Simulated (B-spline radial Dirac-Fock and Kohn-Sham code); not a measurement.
2p3/2 emission of Fm

System: atomic fermium, configuration [Rn] 5f12 7s2.

Input file task.json (cfg lists n, l and occupation; rrms is the nuclear radius in fm):

```json
{"items": [{
  "Z": 100,
  "q": 0,
  "cfg": [[1, 0, 2], [2, 0, 2], [2, 1, 6], [3, 0, 2], [3, 1, 6], [3, 2, 10], [4, 0, 2], [4, 1, 6], [4, 2, 10], [4, 3, 14], [5, 0, 2], [5, 1, 6], [5, 2, 10], [5, 3, 12], [6, 0, 2], [6, 1, 6], [7, 0, 2]],
  "A": 257,
  "rrms": 5.8852,
  "do": ["binding", "quiet", "decay"],
  "holes": ["K", "L1", "L2", "L3", "M1", "M2", "M3", "M4", "M5", "N1", "N2", "N3", "N4", "N5", "N6", "N7"]
}]}
```

Run with: `python xray_run.py task.json out`

The computed values come from a radial finite-basis atomic code: independent-particle rates on relativistic LDA orbitals of the hole state (multipoles up to L = 3, Coulomb Auger matrix elements, transition energies from Dirac-Fock).

```csv
line,multipole,energy (eV),rate (s⁻¹),share (%),tabulated share (%)
Lℓ,E1,13651.6,4.08e+14,5.09,5.20
L3-M2,E2,14081.3,5.46e+12,0.0681,–
L3-M3,E2,15451.3,5.04e+12,0.0629,–
Lα2,E1,16111.9,6.02e+14,7.51,7.49
Lα1,E1,16372.2,5.28e+15,65.9,65.7
Lβ6,E1,18907.8,1.06e+14,1.32,1.34
Lβ15,E1,19795.0,1.25e+14,1.55,1.57
Lβ2,E1,19861.6,1.16e+15,14.4,14.5
L3-N6,E2,–,2.20e+12,0.0274,–
L3-N7,E2,–,1.20e+13,0.150,–
Lβ7,E1,20409.3,2.91e+13,0.363,0.365
L3-O4,E1,20712.2,2.65e+13,0.330,–
Lβ5,E1,20726.5,2.46e+14,3.06,–
L3-P1,E1,20802.2,5.83e+12,0.0727,–
```

The listed lines hold 99.9 % of the radiative rate. A dash stands for an energy that rests on an unreliable hole state. The radiative width is 5.28 eV in the length form and 5.36 eV in the velocity form; the two differ because the transition energies are not eigenvalue differences of the potential that gave the orbitals. Tabulated shares: Scofield radiative rates as tabulated in xraylib 4.2.
